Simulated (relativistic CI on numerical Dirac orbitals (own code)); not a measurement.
**Line list: Electric-dipole lines, Og LXXXVII**

Method of calculation: Dirac-Coulomb-Breit CI, KLI orbitals optimised for each configuration, a model potential for QED, unscaled Slater integrals (own radial code, finite nucleus).

Configurations in the expansion (outside the closed core [Ar] 3d10): 4s2.4p2, 4s2.4p.4d, 4s.4p3, 4s2.4d2, 4s2.4p.4f, 4p4, 4s.4p2.4d, 4s2.4f2, 4s.4p2.4f, 4s2.4d.4f, 4p2.4d2, 4s.4p.4d2, 4p2.4f2, 4p3.4d, 4s.4p.4d.4f, 4s2.4p.5s, 4s2.4d.5s, 4p3.4f, 4s.4p.4f2, 4s2.4f.5s, 4s2.4p.5p, 4p2.4d.4f, 4s.4p.4d.5s, 4s2.4p.5d, 4p3.5s, 4s.4p2.5s, 4s2.4p.5f, 4s.4p.4f.5s, 4s2.4p.5g, 4s2.5s2, 4s.4p2.5p, 4p2.4d.5s, 4s2.4p.6s, 4p2.4f.5s, 4s.4p2.5d, 4s2.4p.6p. Levels of other configurations are missing.

```csv
λ vac (Å),Lower,Upper,A (s⁻¹),log gf,S velocity/length
4.0486,4s2.4p.4d 3F°_2 [6],4s2.4p.5f 3G_3 [354],1.49e+14,0.41,0.97
4.3376,4s2.4p.4d 3F°_3 [11],4s2.4p.5f 3G_4 [384],1.62e+14,0.62,0.97
4.3393,4s2.4p.4d 3P°_2 [10],4s2.4p.5f 3D_3 [382],1.36e+14,0.43,0.97
7.3752,4s2.4p.4d 3F°_2 [6],4s2.4d2 3F_2 [54],7.52e+13,0.49,1.01
7.3782,4s2.4p.4d 3F°_3 [11],4s2.4d2 1G_4 [91],3.63e+13,0.43,1.03
7.4177,4s.4p2.4d 3D_1 [8],4s.4p.4d2 3D°_1 [83],1.18e+14,0.47,1.00
7.4276,4s.4p2.4d 3D_3 [12],4s.4p.4d2 3F°_4 [131],3.82e+13,0.45,1.01
7.4296,4s.4p2.4d 3D_2 [9],4s.4p.4d2 3D°_2 [84],1.25e+14,0.71,0.99
7.4318,4s2.4p2 3P_0 [1],4s2.4p.4d 3D°_1 [7],1.12e+14,0.44,1.00
7.4415,4s2.4p2 3P_1 [2],4s2.4p.4d 3P°_1 [33],7.33e+13,0.26,1.00
7.4471,4s.4p2.4f 3F°_3 [21],4s.4p.4d.4f 3D_2 [231],1.00e+14,0.62,0.97
7.4488,4s.4p2.4f 3F°_3 [19],4s.4p.4d.4f 3F_3 [208],7.74e+13,0.65,0.99
7.4514,4s.4p3 1P°_1 [5],4s.4p2.4d 3F_2 [52],6.48e+13,0.43,1.01
7.4563,4s.4p3 3P°_2 [4],4s.4p2.4d 3D_3 [48],4.75e+13,0.44,1.01
7.4601,4s.4p3 1P°_1 [5],4s.4p2.4d 3D_1 [51],1.08e+14,0.43,1.00
7.4612,4s2.4p2 3P_1 [2],4s2.4p.4d 3D°_2 [30],4.01e+13,0.22,1.00
7.4617,4s.4p3 3P°_2 [4],4s.4p2.4d 3D_2 [46],8.65e+13,0.56,1.00
7.4715,4s.4p2.4f 3F°_4 [20],4s.4p.4d.4f 3G_5 [226],9.09e+13,0.92,1.02
7.4720,4s2.4p.4f 3G_4 [17],4s2.4d.4f 3H°_5 [165],7.40e+13,0.83,1.02
7.4730,4s.4p2.4f 3F°_3 [21],4s.4p.4d.4f 3H_4 [230],7.97e+13,0.78,1.02
7.4777,4s2.4p.4f 3D_3 [16],4s2.4d.4f 3F°_3 [164],6.16e+13,0.56,1.01
7.4808,4s2.4p2 1D_2 [3],4s2.4p.4d 3F°_3 [31],6.45e+13,0.58,1.00
7.4914,4s.4p3 3P°_2 [4],4s.4p2.4d 1F_3 [44],2.99e+13,0.25,1.01
7.4926,4s2.4p2 1D_2 [3],4s2.4p.4d 3D°_2 [30],5.92e+13,0.40,1.00
7.4967,4s.4p2.4f 3F°_4 [20],4s.4p.4d.4f 3F_4 [223],8.41e+13,0.80,0.99
7.5020,4s.4p2.4f 3F°_3 [19],4s.4p.4d.4f 3G_4 [201],9.52e+13,0.86,1.01
7.5113,4s2.4p.4f 3G_3 [14],4s2.4d.4f 3H°_4 [157],8.08e+13,0.79,1.02
7.5115,4s2.4p.4f 3G_4 [17],4s2.4d.4f 3G°_4 [163],4.90e+13,0.57,1.01
7.5239,4s.4p2.4f 3F°_2 [18],4s.4p.4d.4f 3G_3 [197],7.94e+13,0.67,1.01
7.5483,4s2.4p.4d 3F°_3 [11],4s2.4d2 1G_4 [80],4.52e+13,0.54,1.02
7.5498,4s2.4p.4d 3D°_1 [7],4s2.4d2 3F_2 [54],9.13e+13,0.59,1.02
7.9114,4s2.4p2 3P_1 [2],4s.4p3 3P°_1 [27],4.98e+13,0.15,0.99
7.9133,4s2.4p.4d 3F°_3 [11],4s.4p2.4d 1F_3 [74],4.05e+13,0.43,0.99
7.9270,4s2.4p2 1D_2 [3],4s.4p3 3P°_1 [29],5.68e+13,0.21,0.99
7.9319,4s2.4p.4f 3G_4 [17],4s.4p2.4f 3F°_3 [156],5.94e+13,0.59,0.96
7.9362,4s2.4p.4d 3F°_3 [31],4s.4p2.4d 3F_3 [317],8.23e+13,0.74,0.99
7.9449,4s2.4p2 1D_2 [3],4s.4p3 1D°_2 [28],6.55e+13,0.49,0.99
7.9460,4s.4p2.4d 3D_2 [9],4p3.4d 3F°_3 [70],4.27e+13,0.45,1.00
7.9518,4s2.4p.4d 3F°_2 [6],4s.4p2.4d 1F_3 [44],3.90e+13,0.41,1.00
7.9654,4s2.4p.4f 3D_3 [16],4s.4p2.4f 3G°_4 [154],3.99e+13,0.53,0.99
7.9707,4s2.4p.4d 3D°_1 [7],4s.4p2.4d 3F_2 [52],6.54e+13,0.49,0.99
7.9851,4s2.4p.4f 3G_4 [17],4s.4p2.4f 3G°_5 [152],4.10e+13,0.63,0.99
8.0094,4s2.4p.4d 3F°_3 [11],4s.4p2.4d 3F_4 [67],3.02e+13,0.42,0.99
8.0180,4s2.4p.4d 3P°_2 [10],4s.4p2.4d 3D_3 [65],5.59e+13,0.58,0.99
22.351,4s2.4p2 1D_2 [3],4s2.4p.4d 3F°_3 [11],3.00e+12,0.20,1.01
```

Terms are leading LS components. Brackets give the number of a level in order of energy, since labels repeat. The list gives strong lines, with weight on those to low levels, among the lowest 400 of 1701 levels, so that lines to higher ones, which can be the strongest, are missing. Levels whose partners in the same complex of configurations lie outside the list can be far off, and so can their lines. Rates are taken at the computed energies, electric ones in the length gauge. A velocity-to-length ratio far from 1 marks an uncertain rate.

At this charge energies of transitions that change n are usually good to better than 1 %, and those within a shell (Δn = 0) to a few per cent.

(1) From the table, what is the radiative lifetime of 4s2.4d2 3F_2?

Answers

(1) The listed rates from this level add up to about 1.66e+14 s⁻¹, 100 % of its decay; with all channels τ = 6.00e-15 s.

LS names give the leading component of a level, which can be under half, so a name can repeat, a term be missing and a line seem to break the LS rules.

Cost: the run behind this took 2.9 s of wall time on one thread (processor not recorded).
